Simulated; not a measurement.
Species: Rf3+. Configuration: [Rn] 5f14 7s1. Method: scalar-relativistic Kohn-Sham, exchange-only LDA, spin-polarised, spherical densities, point nucleus; open shells are filled with parallel spins first (spin-orbit coupling, left out, can overturn this in heavy ions); computed with a radial shooting solver on a logarithmic mesh with Libxc functionals.

Normalised radial functions P(r) = r R(r), r in bohr:

```
   r/bohr * 6s down, o 6p up, + 6p down (the largest magnitude, 1.12, reaches the edge; | marks zero, & curves that meet)
 0.001944                             &  *
 0.002655                             &   *
 0.003628                             |&  *
 0.004956                             |&  *
 0.006716                             | &*
 0.009176                             | &
  0.01254                             *  &
  0.01713                          *  |   &
   0.0234                        *    |    &
  0.03171                       *     |   &
  0.04332                          *  | &
  0.05918                           & |  *
  0.08085                       &     |       *
   0.1096                        &    |     *
   0.1497                         *   |&
   0.2045                  *          |       &
   0.2794                           * |    &
   0.3786                      &      |            *
   0.5173                 &           |          *
   0.7067                  *          &
   0.9654  *                          |                 &
    1.308      *                      |                       &
    1.787                  *          |                +o
    2.442                          *  |       &
    3.336                             * &
    4.521                             &
    6.177                             &
    8.438                             &
```

6s down: eigenvalue -104.77 eV, 5 radial nodes at r = 0.0120, 0.0513, 0.133, 0.290, 0.611 bohr, <r> = 1.13 bohr, 90 % of the charge inside 1.61 bohr. 6p up: eigenvalue -60.218 eV, 4 radial nodes at r = 0.0504, 0.143, 0.322, 0.708 bohr, <r> = 1.44 bohr, 90 % of the charge inside 2.08 bohr. 6p down: eigenvalue -59.922 eV, 4 radial nodes at r = 0.0504, 0.143, 0.322, 0.708 bohr, <r> = 1.43 bohr, 90 % of the charge inside 2.06 bohr.

Timing: the calculation behind this took 0.47 s (wall time) on one thread (processor not recorded).
